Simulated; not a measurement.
Minus the highest occupied eigenvalue as an estimate of the ionisation energy, Mo20+ to Mo39+. The LB94 potential has the -1/r tail that LDA and GGA lack but no energy functional. All-electron calculation, Dirac Kohn-Sham, LB94 model potential, spin-unpolarised, spherical densities, finite nucleus; open shells fill j = l - 1/2 first; Fermi nuclear charge, rms radius 4.4091 fm. Program: a radial shooting solver on a logarithmic mesh with Libxc functionals.

[
 {"species": "Mo20+", "configuration": "[Ar] 3d4", "HOMO": "3d3/2", "-e(HOMO) (eV)": "881.77", "<r> (bohr)": "0.360", "IE, NIST (eV)": "890", "kind": "theory"},
 {"species": "Mo21+", "configuration": "[Ar] 3d3", "HOMO": "3d3/2", "-e(HOMO) (eV)": "944.41", "<r> (bohr)": "0.354", "IE, NIST (eV)": "953", "kind": "theory"},
 {"species": "Mo22+", "configuration": "[Ar] 3d2", "HOMO": "3d3/2", "-e(HOMO) (eV)": "1008.6", "<r> (bohr)": "0.348", "IE, NIST (eV)": "1019", "kind": "theory"},
 {"species": "Mo23+", "configuration": "[Ar] 3d1", "HOMO": "3d3/2", "-e(HOMO) (eV)": "1074.4", "<r> (bohr)": "0.342", "IE, NIST (eV)": "1082", "kind": "theory"},
 {"species": "Mo24+", "configuration": "[Ar]", "HOMO": "3p3/2", "-e(HOMO) (eV)": "1259.6", "<r> (bohr)": "0.381", "IE, NIST (eV)": "1263", "kind": "semi-emp."},
 {"species": "Mo25+", "configuration": "[Ne] 3s2 3p5", "HOMO": "3p3/2", "-e(HOMO) (eV)": "1320.5", "<r> (bohr)": "0.377", "IE, NIST (eV)": "1320", "kind": "semi-emp."},
 {"species": "Mo26+", "configuration": "[Ne] 3s2 3p4", "HOMO": "3p3/2", "-e(HOMO) (eV)": "1382.3", "<r> (bohr)": "0.373", "IE, NIST (eV)": "1385", "kind": "semi-emp."},
 {"species": "Mo27+", "configuration": "[Ne] 3s2 3p3", "HOMO": "3p3/2", "-e(HOMO) (eV)": "1444.9", "<r> (bohr)": "0.369", "IE, NIST (eV)": "1462", "kind": "semi-emp."},
 {"species": "Mo28+", "configuration": "[Ne] 3s2 3p2", "HOMO": "3p1/2", "-e(HOMO) (eV)": "1534.7", "<r> (bohr)": "0.358", "IE, NIST (eV)": "1537", "kind": "semi-emp."},
 {"species": "Mo29+", "configuration": "[Ne] 3s2 3p1", "HOMO": "3p1/2", "-e(HOMO) (eV)": "1600.2", "<r> (bohr)": "0.354", "IE, NIST (eV)": "1587", "kind": "semi-emp."},
 {"species": "Mo30+", "configuration": "[Ne] 3s2", "HOMO": "3s1/2", "-e(HOMO) (eV)": "1733.7", "<r> (bohr)": "0.367", "IE, NIST (eV)": "1730", "kind": "semi-emp."},
 {"species": "Mo31+", "configuration": "[Ne] 3s1", "HOMO": "3s1/2", "-e(HOMO) (eV)": "1797.7", "<r> (bohr)": "0.364", "IE, NIST (eV)": "1790.9", "kind": "semi-emp."},
 {"species": "Mo32+", "configuration": "[Ne]", "HOMO": "2p3/2", "-e(HOMO) (eV)": "4229.2", "<r> (bohr)": "0.132", "IE, NIST (eV)": "4259", "kind": "semi-emp."},
 {"species": "Mo33+", "configuration": "[He] 2s2 2p5", "HOMO": "2p3/2", "-e(HOMO) (eV)": "4405.5", "<r> (bohr)": "0.131", "IE, NIST (eV)": "4430", "kind": "semi-emp."},
 {"species": "Mo34+", "configuration": "[He] 2s2 2p4", "HOMO": "2p3/2", "-e(HOMO) (eV)": "4584.2", "<r> (bohr)": "0.129", "IE, NIST (eV)": "4618", "kind": "semi-emp."},
 {"species": "Mo35+", "configuration": "[He] 2s2 2p3", "HOMO": "2p3/2", "-e(HOMO) (eV)": "4765.1", "<r> (bohr)": "0.128", "IE, NIST (eV)": "4800", "kind": "semi-emp."},
 {"species": "Mo36+", "configuration": "[He] 2s2 2p2", "HOMO": "2p1/2", "-e(HOMO) (eV)": "5072.2", "<r> (bohr)": "0.122", "IE, NIST (eV)": "5084", "kind": "semi-emp."},
 {"species": "Mo37+", "configuration": "[He] 2s2 2p1", "HOMO": "2p1/2", "-e(HOMO) (eV)": "5262.4", "<r> (bohr)": "0.121", "IE, NIST (eV)": "5287", "kind": "semi-emp."},
 {"species": "Mo38+", "configuration": "[He] 2s2", "HOMO": "2s1/2", "-e(HOMO) (eV)": "5540.3", "<r> (bohr)": "0.143", "IE, NIST (eV)": "5548", "kind": "semi-emp."},
 {"species": "Mo39+", "configuration": "[He] 2s1", "HOMO": "2s1/2", "-e(HOMO) (eV)": "5699.9", "<r> (bohr)": "0.142", "IE, NIST (eV)": "5713.2", "kind": "theory"}
]

Reference values: NIST Atomic Spectra Database (exp. = measured, semi-emp. = semi-empirical, theory = theoretical value adopted there). Spin polarisation and multiplet splitting are left out.

Beside tabulated values, note that spin-unpolarised runs miss the spin-polarisation part of the exchange energy of open shells.

Run times: 20 timed runs behind this needed 0.03 to 0.08 s of wall time each (median 0.06 s), on one thread (processor not recorded).
